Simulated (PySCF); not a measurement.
Isomers of C2H5NSi. Isolated molecules, 0 K electronic values unless said otherwise. One relaxed conformer stands for each flexible species; it need not be the lowest. Strings in code marks are SMILES.

The numbers are results of PySCF with PBE-D3(BJ)/def2-TZVP // B3LYP-D3(BJ)/def2-TZVP, not measurements. All candidates: neutral, multiplicity 1. Excitations are Tamm–Dancoff values on a coarser integration grid. The basis has no diffuse functions, so Rydberg states are missing or too high.

```
Item                  Result
-------------------  -------
S1 excitation (TDA)  4.78 eV
HOMO–LUMO gap        4.72 eV
T1 excitation (TDA)  4.47 eV
```

Q: Name which member has these values.
A. `NC#C[SiH3]`
B. `C1=[SiH]CN1`
C. `C#C[SiH2]N`
D. `CN=C=[SiH2]`

A: A, `NC#C[SiH3]`. The others give `CN=C=[SiH2]`: 3.06 eV, 2.96 eV, 2.72 eV; `C1=[SiH]CN1`: 4.16 eV, 2.46 eV, 1.91 eV; `C#C[SiH2]N`: 5.31 eV, 5.09 eV, 4.78 eV
